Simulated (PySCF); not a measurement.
This script is equivalent to a calculation on Rn²⁺ (radon, charge +2).

```python
from pyscf import gto, scf, dft, mp, cc
import basis_set_exchange as bse
mol = gto.M(atom="Rn 0 0 0", charge=2, spin=2, symmetry="D2h",
            basis=gto.basis.parse(bse.get_basis("aug-cc-pVQZ-DK3", elements=["Rn"], fmt="nwchem")),
            nucmod="G")
mf = dft.UKS(mol, xc="PBEsol").sfx2c1e()
mf.irrep_nelec = {'Ag': (12, 12), 'B1g': (3, 3), 'B2g': (3, 3), 'B3g': (3, 3), 'Au': (1, 1), 'B1u': (7, 6), 'B2u': (7, 7), 'B3u': (7, 6)}
mf.kernel()
```

What total energy does it give?

-23551.70 hartree (calculated).

Which occupied shell lies highest, and where?

6p β, at -24.194 eV.

What is ⟨S²⟩, and what would a pure spin state give?

2.002, against 2.00.

Spin-orbit coupling is strong in this species (close to jj coupling), so the high-spin LS determinant is a model state, not a physical level.
